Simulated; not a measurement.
Rn8+, configuration [Xe] 4f14 5d10 (the NIST ground configuration). Method: Dirac Kohn-Sham, PBE, spin-unpolarised, spherical densities, point nucleus; computed with a radial shooting solver on a logarithmic mesh with Libxc functionals.

Unscreened Slater integrals over Kohn-Sham orbitals (cm^-1). Large and small components are both included. Empty in this configuration: 6s1/2.

\begin{tabular}{lr}
integral & value \\ \hline
F0(5d5/2,5d5/2) & 187960 \\
F2(5d5/2,5d5/2) & 100210 \\
F4(5d5/2,5d5/2) & 68052 \\
F0(5d5/2,5d3/2) & 190460 \\
F2(5d5/2,5d3/2) & 101400 \\
G2(5d5/2,5d3/2) & 101190 \\
G4(5d5/2,5d3/2) & 68731 \\
F0(5d5/2,5p3/2) & 202510 \\
F2(5d5/2,5p3/2) & 106080 \\
G1(5d5/2,5p3/2) & 132320 \\
G3(5d5/2,5p3/2) & 83302 \\
F0(5d5/2,5p1/2) & 209410 \\
G3(5d5/2,5p1/2) & 77022 \\
F0(5d5/2,6s1/2) & 140820 \\
G2(5d5/2,6s1/2) & 28583 \\
F0(5d3/2,5d3/2) & 193110 \\
F2(5d3/2,5d3/2) & 102840 \\
F0(5d3/2,5p3/2) & 205840 \\
F2(5d3/2,5p3/2) & 108650 \\
G1(5d3/2,5p3/2) & 136970 \\
G3(5d3/2,5p3/2) & 86267 \\
F0(5d3/2,5p1/2) & 213240 \\
G1(5d3/2,5p1/2) & 129310 \\
F0(5d3/2,6s1/2) & 141660 \\
G2(5d3/2,6s1/2) & 26313 \\
F0(5p3/2,5p3/2) & 222080 \\
F2(5p3/2,5p3/2) & 120180 \\
F0(5p3/2,5p1/2) & 232000 \\
G2(5p3/2,5p1/2) & 120570 \\
F0(5p3/2,6s1/2) & 145590 \\
G1(5p3/2,6s1/2) & 14999 \\
F0(5p1/2,5p1/2) & 244090 \\
F0(5p1/2,6s1/2) & 147880 \\
G1(5p1/2,6s1/2) & 12131 \\
F0(6s1/2,6s1/2) & 121910 \\
\end{tabular}

Timing: the calculation behind this took 0.23 s (wall time) on one thread (processor not recorded).
